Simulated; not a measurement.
Problem. These are the eigenvalues of the occupied orbitals of an atom or ion with whole-number occupations (hartree). Method: Dirac Kohn-Sham, BLYP, spin-unpolarised, spherical densities, finite nucleus; Fermi nuclear charge, rms radius of each element as measured or else 0.836 A^(1/3) + 0.57 fm; computed with a radial shooting solver on a logarithmic mesh with Libxc functionals.

orbital  eigenvalue
1s1/2     -6231.877
2s1/2     -1247.993
2p1/2     -1213.449
2p3/2     -905.0967
3s1/2     -338.6446
3p1/2     -322.0356
3p3/2     -248.2619
3d3/2     -222.2099
3d5/2     -208.8966
4s1/2     -102.4561
4p1/2     -94.48069
4p3/2     -73.80337
4d3/2     -61.32643
4d5/2     -57.82570
4f5/2     -41.43704
4f7/2     -40.42435
5s1/2     -33.71277
5p1/2     -30.22653
5p3/2     -24.35476
5d3/2     -19.19083
5d5/2     -18.29686
6s1/2     -13.47621
5f5/2     -12.15266
6p1/2     -12.11198
6p3/2     -10.47384

Which element is it, and in what charge state? The configuration may be excited. Open shells, if any, fill j = l - 1/2 first.

Solution. Z = 107, bohrium, charge +15: Bh15+ in [Rn] 5f6. The list shows which subshells hold electrons but not how many an open one holds; the 1s level, -6231.9 hartree, gives Z - s = 111.6 by -(Z - s)^2/2, which with screening and relativity narrows Z to a few neighbours, and the depths of the outer levels then fix element, charge and occupations together.

Cost: the run behind this took 0.22 s of wall time on one thread (processor not recorded).
